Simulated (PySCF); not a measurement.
Computed IR spectrum (relative IR intensity) of a molecule C2H3BF2O. Coordinates come from a ωB97X-D3(BJ)/def2-SVP optimisation. One conformer was computed; it need not be the lowest. Computed with ωB97X-D3(BJ)/def2-SVP (PySCF). No scaling factor is applied to the harmonic values.

ν (cm⁻¹): 346 (w), 554 (m), 669 (w), 963 (w), 1148 (s), 1355 (m), 1402 (s), 1439 (w), 1449 (w), 1480 (vs), 1848 (s) (against the strongest line: vs over 80 %, s over 45 %, m over 15 %, w over 4 %, vw less)

Q: Identify the compound among the candidates.
A. O=CCB(F)F
B. C=COB(F)F
C. CC(=O)B(F)F
D. FB1OC[C@H]1F

A: C, CC(=O)B(F)F
